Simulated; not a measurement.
The same ligand exchange along the group O, S, Se, Te.

Gas-phase electronic energies from the program, PBE0-D4/def2-TZVP geometries. CBS: MP2 limit from def2 TZ/QZ plus the TZ coupled-cluster correction, frozen cores. This one scheme is used for every species. DFT in def2-TZVPP. Elements past krypton have def2 core potentials. For Se, Te outer-core shells are correlated without core-valence functions, which leaves a few kJ/mol of doubt a bond. Scalar relativity is left out up to krypton. Each species was taken in one conformer, which may not be the lowest.

```
                                      reaction  CCSD(T)/CBS(def2) (kcal/mol)
     `BO` + `C[SiH](F)P` → `BP[SiH](C)F` + H₂O                          22.4
     `BS` + `C[SiH](F)P` → `BP[SiH](C)F` + H₂S                             ?
`B[SeH]` + `C[SiH](F)P` → `BP[SiH](C)F` + H₂Se                          11.7
`B[TeH]` + `C[SiH](F)P` → `BP[SiH](C)F` + H₂Te                           8.6
```

Q: Fill in the missing values. (Best estimate.)

A: the program gave: `BS` + `C[SiH](F)P` → `BP[SiH](C)F` + H₂S: +12.7 kcal/mol.

Largest T1 diagnostic: 0.015, for `B[TeH]`.

Wall-clock times of runs on species here (3 to 12 atoms): PBE0-D4/def2-TZVPP single point (10 runs), 0.2 to 4.6 s each; PBE0-D4/def2-TZVP vibrational analysis (10 runs), 0.8 s to 2.9 min each. They ran on 2 to 4 threads of various AMD EPYC and Arm Neoverse processors (where recorded). Some hosts were shared with other jobs. The program was a development build.
